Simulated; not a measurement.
Consider the isomerisation: `C/C=C\[S][AlH2]` → `C=[C]([AlH2])SC`.

Gas-phase electronic energies from the program, PBE0-D4/def2-TZVP geometries. CBS: MP2 limit from def2 TZ/QZ plus the TZ coupled-cluster correction, frozen cores. Functionals use def2-TZVPP. One conformer a species, not always the lowest.

```csv
level,ΔE (kJ/mol),difference from CCSD(T)/CBS
PBE-D4,115.4,-0.1
r2SCAN-D4,120.7,5.2
PBE,114.1,-1.4
r2SCAN,120.4,4.9
PBE0,119.7,4.2
HF/def2-TZVPP,105.2,-10.3
CCSD/def2-TZVPP,113.8,-1.7
HF/CBS(def2),104.1,-11.4
MP2/CBS(def2),121.3,5.8
CCSD/CBS(def2),114.2,-1.3
CCSD(T)/CBS,115.5,0
```

Largest T1 diagnostic among the species: 0.012.

In def2-TZVPP, CCSD(T) changes the Hartree–Fock value by +9.9 kJ/mol (the triples alone add +1.3 kJ/mol) and MP2 changes it by +15.7 kJ/mol. From PBE to PBE0 (25 % exact exchange), in def2-TZVPP and without D4, ΔE moves by +5.6 kJ/mol.

CCSD(T)/CBS has its own doubt, a few kJ/mol and more with outer-core shells, so smaller differences from it don't rank the levels.

Wall times of runs on species here (12 atoms): PBE-D4/def2-TZVPP single point (2 runs), 3.1 to 3.2 s each; PBE0-D4/def2-TZVP vibrational analysis, 3.4 min. They ran on 4 threads of Arm Neoverse V1 (where recorded). Some hosts were shared, and the program was a development build.
